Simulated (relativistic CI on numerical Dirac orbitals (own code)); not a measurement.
Radial Dirac CI calculation of Fm IX.

Command:

```sh
python run_levels.py task.json out
```

Input:

```
atom Fm  Z=100  charge=8  electrons=92
nucleus A=257  rms_radius_fm=5.8852
hamiltonian dirac-coulomb  breit=on  qed=on  c_scale=1
orbitals kli  potential=per-configuration
slater_scale 1
correlation none
mixing on
grid step=0.0125 r_max=28.8
scf mixing=0.9 start=green max_iterations=150 tolerance=2e-08 node_fill=0.05
configurations
  [Rn] 5f6
end
```

Output:

```
SCF 1: [Rn] 5f6
 iter      energy (Ha)   residual   last orbital (Ha)
    1    -34686.099979   5.13e+00     -8.95774
    2    -34777.824958   4.58e+00     -4.09581
    3    -34847.389324   4.27e-01     -5.47805
    4    -34847.929841   2.00e-01     -5.12782
    5    -34848.032500   3.61e-02     -4.97328
    6    -34848.032531   3.52e-02     -4.97615
    7    -34848.032099   1.20e-02     -5.13130
    8    -34848.032413   5.11e-04     -5.08976
    9    -34848.032403   3.97e-05     -5.09158
   10    -34848.032403   3.28e-07     -5.09145
   11    -34848.032403   3.42e-09     -5.09145
orbital energies (Ha): 5p3/2 -14.7679  5d3/2 -10.5206  5d5/2 -9.9787  6s -6.8647  6p1/2 -5.8806  6p3/2 -5.0914  5f5/2 -5.1690  5f7/2 -5.0721
configuration averages (Ha): Dirac-Coulomb, Breit, QED
  5f6                         -34848.032403   51.252996   36.679148
levels: no., configuration, term, J, E (cm-1), weight
   1 5f6                    5D   0                0.0  0.43
   2 5f6                    7F   1             7901.7  0.56
   3 5f6                    7F   2            14533.3  0.73
   4 5f6                    7F   3            19712.1  0.78
   5 5f6                    7F   4            23838.9  0.77
   6 5f6                    7F   0            26712.7  0.55
   7 5f6                    7F   5            26874.7  0.69
   8 5f6                    7F   6            27543.2  0.45
   9 5f6                    5D   1            36661.8  0.38
  10 5f6                    5L   6            37280.4  0.33
  11 5f6                    3F   2            43041.0  0.33
  12 5f6                    5H   3            45061.2  0.28
  13 5f6                    5D   2            45394.6  0.60
  14 5f6                    5L   7            46399.4  0.54
lowest total energy -34760.594619 Ha
end: converged
```

Against the reference input this run has: SCF mixing 0.9. The reference run ends at -34760.594619 Ha with Breit and QED terms. The change (SCF mixing 0.9) leaves the energy and the levels as they were.
